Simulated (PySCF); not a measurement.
An unknown is described by computed data only.

Formula: C8H10.

| Item | Value |
| --- | --- |
| 1H NMR | chemical shifts (computed TMS as zero) by class: 7.17 (4 H), 2.30 (6 H) ppm [GIAO CAM-B3LYP/pcSseg-1] |
| Triplet | lowest triplet excitation (Tamm–Dancoff): 4.01 eV [TDA B3LYP/def2-SVPD] |
| Rotational structure | rotational constants A, B, C: 5.389, 1.433, 1.148 GHz [PBE0-D3(BJ)/def2-SVP] |
| Dipole | 0.00 D [B3LYP/def2-SVPD] |
| Couplings | largest of the computed one-bond spin–spin couplings (means over like bonds): 13C–1H +162.6 (×4), 13C–1H +132.6 (×6), 13C–13C +63.5 (×2), 13C–13C +62.3 (×4), 13C–13C +48.2 (×2) Hz [B3LYP/pcJ-1, spin–dipole term left out] |
| Valence photoelectron | vertical ionisation energy: 8.42 eV [ΔSCF B3LYP/def2-SVPD] |
| 13C NMR | chemical shifts (computed TMS as zero) by class: 144.0 (2 C), 138.0 (4 C), 22.2 (2 C) ppm [GIAO CAM-B3LYP/pcSseg-1] |

Electronic properties: PySCF, gas phase, density fitting. Levels stand in brackets. Isolated species at its PBE0-D3(BJ)/def2-SVP geometry, gas phase. NMR classes are plain means over equivalent atoms (diastereotopic ones count apart unless rotation or inversion swaps them), as if these changed places fast.

Question: Give a SMILES that accounts for the data.

Answer: Numbering: `[CH3:1][c:2]1[cH:3][cH:4][c:5]([CH3:6])[cH:7][cH:8]1`. Its formula, C8H10, gives 4 degrees of unsaturation: 1 ring and 3 π bonds in the structure found (Kekulé form). 8 carbons fall into 3 classes; from least to most shielded: substituted aromatic carbon [C2/C5] (144.0 ppm, 2 C), aromatic CH carbon [C3/C4/C7/C8] (138.0 ppm, 4 C), benzylic-type carbon [C1/C6] (22.2 ppm, 2 C). Hydrogen classes from least to most shielded: 4 H on 4 aromatic CH carbons, C3/C4/C7/C8 (7.17 ppm), 6 H on 2 benzylic-type carbons, C1/C6 (2.30 ppm). The couplings run between: +162.6 Hz, aromatic CH carbon [C3] and its hydrogen (with 3 like pairs); +132.6 Hz, benzylic-type carbon [C1] and its hydrogen (with 5 like pairs); +63.5 Hz, aromatic CH carbon [C3] and aromatic CH carbon [C4] (with 1 like pair); +62.3 Hz, substituted aromatic carbon [C2] and aromatic CH carbon [C3] (with 3 like pairs); +48.2 Hz, benzylic-type carbon [C1] and substituted aromatic carbon [C2] (with 1 like pair). The first electron is taken from the HOMO, whose largest Löwdin shares are 0.21 on each of 2 atoms of one kind (substituted aromatic carbon) and 0.10 on each of 2 atoms of one kind (aromatic CH carbon). By its constants the optimised geometry is an asymmetric top. Structure: p-xylene, `CC1=CC=C(C)C=C1`. Computed isomers that give other values at the same levels: `Cc1ccccc1C` (rotational constant A: 3.181 GHz; this holds for the one conformer computed); `C[C@H]1CC12C=CC=C2` (rotational constant A: 4.295 GHz; this holds for the one conformer computed); `C[C@H]1[C@H]2C=C[C@@H]1C=C2` (rotational constant A: 3.358 GHz; this holds for the one conformer computed). The assignments are read from this structure; whether some other isomer fits the data as well wasn't checked.

Wall-clock times with 18 atoms in the input: CAM-B3LYP/pcSseg-1 NMR shielding, 32 s; PBE0-D3(BJ)/def2-SVP geometry optimisation (4 runs), 35 to 96 s each; B3LYP/pcJ-1 indirect spin-spin coupling, 99 s; TDDFT B3LYP/def2-SVPD, 2.2 min. They ran on one thread of Arm Neoverse V1 (where recorded). This isn't a like-for-like benchmark. Some hosts were shared, so the times are rough.
